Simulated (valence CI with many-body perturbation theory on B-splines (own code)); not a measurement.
The numbers below are computed, except where a source is named.
# Basis-set convergence for Cn LXXII

Level of theory: relativistic CI+MBPT: five valence electrons over a frozen Dirac-Fock core [Kr], radial functions for each j: 7 s, 7 p, 8 d, 6 f, 4 g, 1 h, with the one-electron correlation potential Σ1, the two-electron term Σ2, the three-electron term Σ3, Breit, model QED; selected CI, second order for the rest, scaled by the run's own slope (own B-spline code, finite nucleus).

The last digits are not significant, and no measured levels were compared; by estimate large intervals hold to a few tenths of a per cent, small ones and those within an open d or f shell to about a per cent. The list stops below the first excitations out of the core. Only levels of the ground parity were solved; by the run's estimate the other parity begins above the list, which can be wrong where configurations are misplaced. The start configuration was taken from a lighter ion of the sequence.

The reference run has the lowest level (4d3/2^4 4d5/2) J=5/2 and an ionisation energy of 5328.61 eV. Its largest variational space holds 19998 state functions.

Levels are named by their leading jj configuration (3d3/2^4 stands for four electrons in 3d with j = 3/2), which in mixed levels can hold well under half, so a name can repeat and another be missing. Letters in brackets count levels of one name in rising energy.

Changed runs:
A. basis 6 s, 6 p, 5 d, 5 f, 1 g
B. basis 5 s, 5 p, 4 d, 4 f

Excitation energies of the reference run in cm⁻¹, and shifts in cm⁻¹:

```tsv
Level	Reference	A	B
(4d3/2^3 4d5/2^2) J=5/2 [a]	1188320	-309	-789
(4d3/2^3 4d5/2^2) J=7/2 [a]	1249830	-152	+47
(4d3/2^3 4d5/2^2) J=11/2	1261030	-30	+74
(4d3/2^3 4d5/2^2) J=3/2 [a]	1261540	-139	+11
(4d3/2^3 4d5/2^2) J=9/2	1292150	-69	+563
(4d3/2^3 4d5/2^2) J=5/2 [b]	1315730	-21	+995
(4d3/2^3 4d5/2^2) J=7/2 [b]	1336750	+11	+1035
(4d3/2^3 4d5/2^2) J=1/2	1346710	-27	+1243
(4d3/2^3 4d5/2^2) J=3/2 [b]	1448480	+149	+1828
Ionisation energy (eV)	5328.61	-0.08	-0.24
```

Cost: 3 timed runs behind this took 32 to 62 s of wall time each, on one thread of Arm Neoverse V2. The hosts were shared with other jobs.
